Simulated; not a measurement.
The numbers below are computed, except where a source is named.
Species: Rn+. Configuration: [Hg] 6p5. Code: a radial shooting solver on a logarithmic mesh with Libxc functionals. Model: scalar-relativistic Kohn-Sham, PBEsol, spin-polarised, spherical densities, point nucleus; open shells are filled with parallel spins first (spin-orbit coupling, left out, can overturn this in heavy ions).

X-ray form factor f0, the Fourier transform of the density (f0(0) = 85):

sin(theta)/lambda (1/angstrom)  f0 (electrons)
0.05                                    83.845
0.1                                     80.776
0.15                                    76.670
0.2                                     72.326
0.25                                    68.184
0.3                                     64.370
0.4                                     57.606
0.5                                     51.722
0.6                                     46.611
0.8                                     38.480
1                                       32.331
1.25                                    26.272
1.5                                     21.628
2                                       16.060

Cost: the run behind this took 0.34 s (wall time) on one thread (processor not recorded).
